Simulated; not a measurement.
The gradient vanishes at this geometry of MoH4 (point group Td).

```xyz
5

Mo     0.0000    -0.0001    -0.0001
H     -0.0119     0.0113     1.6861
H      1.5938    -0.0003    -0.5509
H     -0.7940     1.3713    -0.5765
H     -0.7879    -1.3822    -0.5587
```
Charge 0, spin multiplicity 3.

### Question
A frequency calculation with r2SCANh/def2-TZVP with def2 ECPs, unrestricted as run follows. What does it show?

### Answer
Minimum. Vibrational wavenumbers (cm⁻¹): 569, 570, 570, 720, 720, 1925, 1925, 1925, 1962. No other multiplicity that converged ends lower. At this point <S²> = 2.04. Spin–orbit coupling is left out, which matters for heavy atoms.
